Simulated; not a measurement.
Born–Oppenheimer molecular dynamics of CH10FNSi (14 atoms, charge 0, multiplicity 1). It starts from a rough guess of a transition structure, not a stationary point.

The calculation used an electronic-structure code, UHF/6-31G.

```json
{
  "ensemble": "NVE (velocity Verlet)",
  "time step": "0.5 fs",
  "steps asked": "150",
  "starting velocities drawn for": "100 K",
  "seed": "617102"
}
```

Frames 2.5 fs apart, positions in Å.

Velocities at 35.0 fs (Å/ps):

```
Si -2.52 -2.79 10.49
C -7.23 -3.48 -1.86
H 24.44 13.17 8.19
H -18.01 -2.91 -18.98
H 24.96 9.38 13.19
H 52.63 37.08 -2.73
N -7.59 -0.37 -25.67
H 47.38 41.50 -49.16
F 9.83 3.56 7.94
H -8.84 -22.59 29.36
H 1.23 -8.73 38.66
H -35.81 -7.36 -34.23
H -8.05 6.96 -28.14
H -3.39 -9.24 -19.31
```

```xyz
14
Properties=species:S:1:pos:R:3 time_fs=35.0 energy_less_start_eV=-1.807 T=1257
Si -0.841 -0.360 -0.091
C -0.271 -0.538 1.644
H -0.056 -1.472 -0.725
H -2.245 -0.977 -0.206
H -1.041 1.152 -0.116
H 0.883 0.881 -1.915
N 0.109 0.484 -2.172
H 1.873 0.726 1.043
F 1.952 0.980 0.257
H -0.105 0.501 2.036
H 0.664 -1.115 1.562
H -0.947 -1.057 2.352
H 0.280 -0.220 -2.800
H -0.488 1.095 -2.603
14
Properties=species:S:1:pos:R:3 time_fs=37.5 energy_less_start_eV=-2.264 T=1549
Si -0.849 -0.367 -0.067
C -0.287 -0.547 1.646
H 0.008 -1.432 -0.708
H -2.278 -0.969 -0.256
H -0.980 1.159 -0.093
H 1.048 0.993 -1.901
N 0.089 0.482 -2.236
H 1.973 0.753 1.172
F 1.978 0.993 0.263
H -0.125 0.415 2.110
H 0.652 -1.124 1.677
H -1.022 -1.067 2.253
H 0.277 -0.255 -2.898
H -0.542 1.128 -2.669
14
Properties=species:S:1:pos:R:3 time_fs=40.0 energy_less_start_eV=-1.602 T=1136
Si -0.859 -0.374 -0.047
C -0.298 -0.560 1.663
H 0.066 -1.377 -0.697
H -2.274 -0.929 -0.302
H -0.927 1.131 -0.094
H 1.026 1.005 -1.949
N 0.082 0.487 -2.302
H 2.060 0.766 1.329
F 2.005 1.007 0.268
H -0.143 0.336 2.197
H 0.611 -1.121 1.804
H -1.085 -1.083 2.164
H 0.290 -0.291 -2.977
H -0.593 1.185 -2.725
14
Properties=species:S:1:pos:R:3 time_fs=42.5 energy_less_start_eV=-2.450 T=1664
Si -0.870 -0.381 -0.032
C -0.308 -0.578 1.693
H 0.105 -1.309 -0.694
H -2.243 -0.872 -0.335
H -0.887 1.090 -0.120
H 0.825 0.914 -2.062
N 0.082 0.500 -2.374
H 2.127 0.846 1.183
F 2.033 1.017 0.289
H -0.173 0.319 2.303
H 0.572 -1.144 1.916
H -1.155 -1.121 2.122
H 0.292 -0.245 -2.987
H -0.559 1.170 -2.738
14
Properties=species:S:1:pos:R:3 time_fs=45.0 energy_less_start_eV=-2.457 T=1669
Si -0.877 -0.386 -0.020
C -0.322 -0.599 1.740
H 0.125 -1.239 -0.701
H -2.223 -0.822 -0.355
H -0.860 1.065 -0.170
H 0.855 0.936 -2.052
N 0.067 0.508 -2.457
H 2.207 0.911 1.130
F 2.061 1.029 0.304
H -0.229 0.312 2.383
H 0.550 -1.202 1.995
H -1.202 -1.163 2.128
H 0.290 -0.222 -3.022
H -0.544 1.151 -2.768
14
Properties=species:S:1:pos:R:3 time_fs=47.5 energy_less_start_eV=-1.996 T=1388
Si -0.881 -0.391 -0.011
C -0.343 -0.622 1.803
H 0.134 -1.181 -0.722
H -2.246 -0.799 -0.366
H -0.841 1.071 -0.233
H 0.960 0.986 -1.995
N 0.053 0.515 -2.535
H 2.320 0.930 1.345
F 2.088 1.043 0.305
H -0.304 0.273 2.412
H 0.521 -1.261 2.031
H -1.205 -1.191 2.173
H 0.300 -0.284 -3.138
H -0.630 1.213 -2.867
14
Properties=species:S:1:pos:R:3 time_fs=50.0 energy_less_start_eV=-2.820 T=1911
Si -0.880 -0.393 -0.003
C -0.370 -0.652 1.872
H 0.137 -1.147 -0.754
H -2.297 -0.803 -0.363
H -0.829 1.086 -0.292
H 0.854 0.925 -2.070
N 0.052 0.530 -2.610
H 2.367 0.975 1.291
F 2.118 1.056 0.320
H -0.372 0.244 2.427
H 0.483 -1.293 2.031
H -1.193 -1.218 2.258
H 0.287 -0.271 -3.226
H -0.655 1.220 -2.965
14
Properties=species:S:1:pos:R:3 time_fs=52.5 energy_less_start_eV=-2.128 T=1485
Si -0.878 -0.393 0.006
C -0.406 -0.687 1.937
H 0.133 -1.135 -0.788
H -2.328 -0.820 -0.340
H -0.823 1.082 -0.330
H 0.696 0.843 -2.177
N 0.049 0.547 -2.692
H 2.379 1.030 1.109
F 2.150 1.068 0.342
H -0.409 0.263 2.465
H 0.469 -1.299 2.019
H -1.205 -1.266 2.379
H 0.252 -0.175 -3.271
H -0.590 1.151 -3.036
14
Properties=species:S:1:pos:R:3 time_fs=55.0 energy_less_start_eV=-2.928 T=1980
Si -0.876 -0.392 0.017
C -0.450 -0.722 1.997
H 0.119 -1.139 -0.812
H -2.312 -0.838 -0.299
H -0.818 1.054 -0.338
H 0.776 0.881 -2.091
N 0.034 0.556 -2.782
H 2.501 1.066 1.302
F 2.176 1.081 0.344
H -0.410 0.273 2.503
H 0.489 -1.283 2.014
H -1.227 -1.321 2.507
H 0.250 -0.176 -3.385
H -0.608 1.182 -3.144
14
Properties=species:S:1:pos:R:3 time_fs=57.5 energy_less_start_eV=-2.195 T=1518
Si -0.874 -0.393 0.030
C -0.498 -0.754 2.051
H 0.093 -1.153 -0.813
H -2.261 -0.857 -0.250
H -0.814 1.025 -0.319
H 0.773 0.893 -2.101
N 0.025 0.566 -2.866
H 2.571 1.101 1.357
F 2.205 1.094 0.353
H -0.390 0.225 2.523
H 0.499 -1.239 2.028
H -1.224 -1.355 2.606
H 0.281 -0.224 -3.524
H -0.665 1.284 -3.264
14
Properties=species:S:1:pos:R:3 time_fs=60.0 energy_less_start_eV=-2.773 T=1872
Si -0.873 -0.395 0.046
C -0.543 -0.783 2.096
H 0.065 -1.174 -0.791
H -2.219 -0.881 -0.208
H -0.804 1.025 -0.280
H 0.621 0.846 -2.287
N 0.020 0.580 -2.950
H 2.547 1.134 1.157
F 2.239 1.108 0.375
H -0.374 0.161 2.549
H 0.466 -1.188 2.066
H -1.208 -1.380 2.674
H 0.294 -0.160 -3.571
H -0.601 1.291 -3.318
14
Properties=species:S:1:pos:R:3 time_fs=62.5 energy_less_start_eV=-2.702 T=1830
Si -0.871 -0.400 0.068
C -0.580 -0.808 2.127
H 0.051 -1.202 -0.755
H -2.221 -0.916 -0.188
H -0.789 1.056 -0.227
H 0.592 0.849 -2.346
N 0.004 0.591 -3.045
H 2.632 1.180 1.226
F 2.266 1.120 0.383
H -0.387 0.144 2.606
H 0.423 -1.177 2.120
H -1.220 -1.423 2.727
H 0.305 -0.077 -3.609
H -0.512 1.275 -3.367
```

Of the whole run (75 fs, mean temperature of the second half 1680 K): The conserved energy stayed within 2.2 meV per atom of its start (net change -0.044 meV per atom), so there is no drift, though single steps change it by up to 28 meV in the whole system, a sign of fast motions only just resolved. The system heated up, since it started high on the potential surface and ran downhill. A run of 0.075 ps of so small a system gives no equilibrium averages. The orbitals stay closed-shell, which can raise the energy where a bond breaks towards radicals; this wasn't checked here. Limits of this set-up: no polarisation functions.

Run time: 3 min on 1 thread of Intel(R) Xeon(R) 6975P-C (Granite Rapids), on a shared host, peak memory 0.16 GiB.
